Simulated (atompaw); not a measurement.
# rubidium (Rb) PAW (atompaw): all-electron and pseudo phase curves

Rb (Z = 37), PAW, made with atompaw 4.2.0.5 (PBE, scalar-relativistic). Core [Ar] 3d10, reference 4s2 4p6 5s1 5p0. Waves: 4s (bound): rc 2.10 bohr; 5s (bound): rc 2.10 bohr; 4p (bound): rc 2.60 bohr; 5p (bound, empty): rc 2.60 bohr; 4d channel at 0.25 Ry: rc 2.60 bohr; 4d channel at 1.5 Ry: rc 2.60 bohr. Local part: troulliermartins scheme with l = 3 at -0.5 Ry, radius 1.85 bohr. Core correction: smooth core density matched at 2.34 bohr. Augmentation charge: besselshape compensation charge, radius 2.20 bohr; PAW radius 2.60 bohr; waves and projectors: custom polynom2 7 10 vanderbiltortho.

The phase is arctan(r·u′/u) with u = r·R(r), unwrapped; energies in Ry, scanned from -4 to 5 Ry. A pole is an energy at which the radial function vanishes at the test radius. The pseudo phase is shifted by a multiple of π to meet the all-electron one at the reference energy, and phase errors are pseudo minus all-electron; the curves can meet again beyond the range given. Levels narrower than the energy grid can be missing from the lists of poles.

```tsv
channel	radius (bohr)	reference energy (Ry)	poles, all-electron	poles, pseudo	unbroken range about the reference energy with phases within 0.05 rad	phase error 1 Ry above the reference energy (rad)
s	2.61	-0.16	-2.11, 4.70	-2.11, 4.65	the whole range	-0.000
p	2.61	-0.06	-0.71	-0.71, 4.28	below 1.8	-0.002
d	2.61	0.25	1.56	1.56	the whole range	-0.000
```

Phases in the p channel:

| E (Ry) | all-electron | pseudo |
| --- | --- | --- |
| -4.00 | 1.352 | 1.352 |
| -3.76 | 1.342 | 1.342 |
| -3.52 | 1.330 | 1.330 |
| -3.28 | 1.316 | 1.316 |
| -3.04 | 1.298 | 1.298 |
| -2.80 | 1.276 | 1.276 |
| -2.56 | 1.246 | 1.246 |
| -2.32 | 1.204 | 1.203 |
| -2.08 | 1.135 | 1.135 |
| -1.84 | 1.005 | 1.004 |
| -1.60 | 0.663 | 0.662 |
| -1.36 | -0.438 | -0.439 |
| -1.12 | -1.246 | -1.246 |
| -0.88 | -1.488 | -1.488 |
| -0.64 | -1.597 | -1.597 |
| -0.40 | -1.663 | -1.663 |
| -0.16 | -1.712 | -1.712 |
| 0.08 | -1.755 | -1.755 |
| 0.32 | -1.796 | -1.796 |
| 0.56 | -1.839 | -1.840 |
| 0.80 | -1.890 | -1.891 |
| 1.04 | -1.952 | -1.954 |
| 1.28 | -2.034 | -2.041 |
| 1.52 | -2.152 | -2.169 |
| 1.76 | -2.336 | -2.378 |
| 2.00 | -2.638 | -2.745 |
| 2.24 | -3.103 | -3.306 |
| 2.48 | -3.610 | -3.829 |
| 2.72 | -3.972 | -4.150 |
| 2.96 | -4.191 | -4.335 |
| 3.20 | -4.327 | -4.451 |
| 3.44 | -4.417 | -4.532 |
| 3.68 | -4.481 | -4.594 |
| 3.92 | -4.529 | -4.645 |
| 4.16 | -4.566 | -4.691 |
| 4.40 | -4.596 | -4.736 |
| 4.64 | -4.621 | -4.786 |
| 4.88 | -4.642 | -4.847 |

Cost: the atompaw run behind this took 4.7 s on one thread (processor not recorded).
